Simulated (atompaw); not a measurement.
Building the PAW (atompaw) potential for neodymium (PBE, scalar-relativistic).

```json
{
  "Element": "Nd (Z = 60)",
  "Generator": "atompaw 4.2.0.5",
  "Type": "PAW",
  "Functional": "PBE",
  "Relativity": "scalar-relativistic",
  "Frozen core": "[Kr] 4d10 4f3",
  "Valence charge": "11",
  "Reference configuration": "5s2 5p6 5d1 6s0 6p0 (charge +2)",
  "Partial waves": "5s (bound): rc 2.50 bohr; 6s (bound, empty): rc 3.00 bohr; 5p (bound): rc 2.00 bohr; 6p (bound, empty): rc 2.60 bohr; 5d (bound): rc 3.00 bohr; 5d channel at 0.05 Ry: rc 3.00 bohr",
  "Local potential": "troulliermartins scheme with l = 3 at 0 Ry, radius 2.15 bohr",
  "Core correction": "smooth core density matched at 1.95 bohr",
  "Augmentation charge": "sinc compensation charge, radius 2.35 bohr; PAW radius 3.00 bohr; waves and projectors: custom rrkj gramschmidtortho"
}
```

All-electron outer shells of the reference configuration (PBE, scalar-relativistic, ld1.x):

| shell | level (eV) | outermost node (bohr) | outermost maximum (bohr) |
| --- | --- | --- | --- |
| 5s | -56.84 | 0.72 | 1.31 |
| 5p | -37.75 | 0.77 | 1.46 |
| 4f | -20.05 | – | 0.65 |
| 5d | -15.05 | 0.87 | 2.00 |
| 6s | -14.21 | 1.72 | 3.26 |
| 6p | -10.32 | 2.00 | 3.93 |

Q: Does this generation succeed?

A: No. atompaw 4.2.0.5 stopped with "atompaw: The overlap operator has at least one negative eigenvalue!": the overlap operator built from these waves and projectors is not positive definite.

The atompaw run behind this lasted 5.4 s of wall time on one thread (processor not recorded).
